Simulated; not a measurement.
Basis sets compared for Ti(OtBu)F3 (C₄H₉F₃OTi). Charge 0, multiplicity 1. Geometry r2SCAN-D4/def2-SVP. The program on 4 threads of Arm Neoverse V1 on a shared host; times are rough, and most runs start from earlier orbitals.

```xyz
18

Ti    0.679    1.329   -2.119
O     0.611    0.506   -0.581
C    -0.035   -0.249    0.456
C    -0.532   -1.550   -0.170
C     1.013   -0.506    1.534
C    -1.190    0.600    0.982
H    -1.032   -2.175    0.586
H    -1.249   -1.341   -0.980
H     0.311   -2.119   -0.592
H     1.859   -1.075    1.118
H     0.576   -1.083    2.364
H     1.397    0.445    1.931
H    -1.902    0.827    0.173
H    -0.812    1.551    1.388
H    -1.727    0.067    1.782
F     2.258    2.055   -2.334
F    -0.576    2.551   -2.148
F     0.351    0.168   -3.389
```

Binding counts from free atoms (Ti triplet, O triplet, C triplet, H doublet, F doublet) in the same basis, without a counterpoise term.

```tsv
level	functions	energy (Eh)	HOMO (eV)	LUMO (eV)	binding per atom (eV)	wall time
PBE-D4/def2-SVP	188	-1381.0754	-7.39	-2.77	4.62	3.7 s
PBE-D4/def2-TZVP	347	-1381.8184	-7.58	-2.99	–	7 s
PBE0-D4/def2-SVP	188	-1381.0955	-9.02	-2.06	4.45	5.5 s
PBE0-D4/def2-TZVP	347	-1381.8343	-9.09	-2.07	4.40	13 s
```

Problem. Estimate the rows for PBE-D4/def2-TZVPD, PBE0-D4/def2-TZVPD.

Solution. 
```json
{"level": "PBE-D4/def2-TZVPD", "functions": "437", "energy (Eh)": "-1381.8227", "HOMO (eV)": "-7.58", "LUMO (eV)": "-2.99", "binding per atom (eV)": "–", "wall time": "13 s"}
{"level": "PBE0-D4/def2-TZVPD", "functions": "437", "energy (Eh)": "-1381.8386", "HOMO (eV)": "-9.08", "LUMO (eV)": "-2.05", "binding per atom (eV)": "4.41", "wall time": "22 s"}
```
